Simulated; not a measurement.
Reactions of AlH6NOSi, SMILES `[NH2][Al]([OH])[SiH3]`.

Gas-phase electronic energies from the program, PBE0-D4/def2-TZVP geometries. CCSD(T)/CBS adds triple-zeta CCSD(T) − MP2 to the extrapolated MP2 energy (def2 sets, frozen cores). This one scheme is used for every species. Double bonds are as drawn, so ΔE can hold a change between cis and trans. Functionals use def2-TZVPP. def2 core potentials past Kr. For In, Sn outer-core shells are correlated without core-valence functions, which leaves a few kJ/mol of doubt a bond. One conformer a species, not always the lowest.

| reaction | CCSD/CBS(def2) (eV) | PBE-D4 (eV) | MP2/CBS(def2) (eV) |
| --- | --- | --- | --- |
| `[NH2][Al]([OH])[SiH3]` + `C=NC(F)[SiH2]N` → `C=[N][Al]([NH2])[OH]` + `N[SiH2]C(F)[SiH3]` | -0.59 | -0.29 | -0.64 |
| `[NH2][Al]([OH])[SiH3]` + `[SiH3][SiH2]Cl` → `[NH2][Al]([OH])[SiH2]Cl` + disilane | -0.01 | 0.00 | -0.01 |
| `[NH2][Al]([OH])[SiH3]` + `[SiH3]C/C=C/Cl` → `[NH2][Al]([SiH3])[CH2][SiH3]` + `O/C=C\Cl` | 1.51 | 1.26 | 1.55 |
| `[NH2][Al]([OH])[SiH3]` + `O[SiH2][AlH2]` → `[NH2][Al]([SiH3])[SiH2]O` + `[OH][AlH2]` | -0.04 | -0.12 | -0.08 |
| `[NH2][Al]([OH])[SiH3]` + `O/C([SiH3])=C/[SiH3]` → `[SiH3]C=C([SiH3])[SiH3]` + `[NH2][Al]([OH])[OH]` | -1.91 | -1.49 | -2.04 |
| `[NH2][Al]([OH])[SiH3]` + `OBCl` → `[NH2][AlH][SiH3]` + `OB(O)Cl` | 0.19 | 0.12 | 0.24 |
| `[NH2][Al]([OH])[SiH3]` + `C=C(N)S` → `[NH2][AlH][OH]` + `C=C(N)S[SiH3]` | -0.55 | -0.43 | -0.69 |
| `[NH2][Al]([OH])[SiH3]` + `[F][InH2]` → `[SiH3][InH2]` + `[NH2][Al]([OH])[F]` | -1.32 | -1.10 | -1.36 |
| `[NH2][Al]([OH])[SiH3]` + `C=C[Si](C)(O)F` → `[OH][Al]([F])[SiH3]` + `C=C[Si](C)(N)O` | 0.00 | 0.00 | -0.04 |
| `[NH2][Al]([OH])[SiH3]` + `[SnH4]` → `[OH][Al]([SiH3])[SnH3]` + NH₃ | 0.47 | 0.37 | 0.47 |

**Question.** Give the CCSD(T)/CBS values in the same order. (An estimate is asked.)

**Answer.** The calculation gave: -0.55, -0.01, 1.48, -0.07, -1.88, 0.19, -0.56, -1.28, -0.01, 0.46 eV.

Largest T1 diagnostic: 0.016, for `[F][InH2]`.

Wall-clock times of runs on species here (4 to 15 atoms): PBE-D4/def2-TZVPP single point (31 runs), 0.7 to 18 s each on 2 to 4 threads, plus one NVIDIA H100 GPU for 5 of the runs; PBE0-D4/def2-TZVP vibrational analysis (21 runs), 7.5 s to 4 min each on 2 to 4 threads. They ran on various AMD EPYC, Arm Neoverse and Intel Xeon processors (where recorded). Some hosts and some GPUs were shared, so the times are rough. The program was a development build.
